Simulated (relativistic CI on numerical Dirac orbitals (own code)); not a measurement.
Computed by Dirac-Coulomb-Breit CI, KLI orbitals optimised for each configuration, model QED (radiative potential, 1s self-energy scaled to tabulated hydrogen-like ionisation energies), unscaled Slater integrals (own radial code, finite nucleus).

The strongest absorption lines from the ground level of an ion, among the configurations computed and to levels below about 6160 eV (vacuum wavelength in nm, gf): 0.27637 (0.14), 0.27784 (0.13), 0.27796 (0.11), 0.30047 (0.16), 0.30058 (0.27), 0.43309 (0.24), 1.3775 (1.6), 6.5228 (0.16).

(1) Which ion is it?
A. Sg77+
B. Og89+
C. Cn83+
D. Sg79+

Results:

(1) A. Sg77+ has 29 electrons and the ground level 3d10 4s 2S_1/2; the strongest line goes to 3d10 4p 2P°_3/2. The pattern of lines fixes the number of electrons, and along that sequence the line energies rise steadily with the charge (about as its square where n changes within one kind of shell, about linearly where n is kept but much faster in heavy ions where fine structure, which grows about as Z⁴, sets the gap, and irregularly where shells cross), which fixes Z. Configurations outside the model, such as inner-shell arrays, can give stronger lines. At this charge energies of transitions that change n are usually good to better than 1 %, and those within a shell (Δn = 0) to a few per cent.

LS names give the leading component of a level, which can be under half, so a name can repeat, a term be missing and a line seem to break the LS rules.

Timing: the run behind this took 0.97 s (wall time) on one thread (processor not recorded).
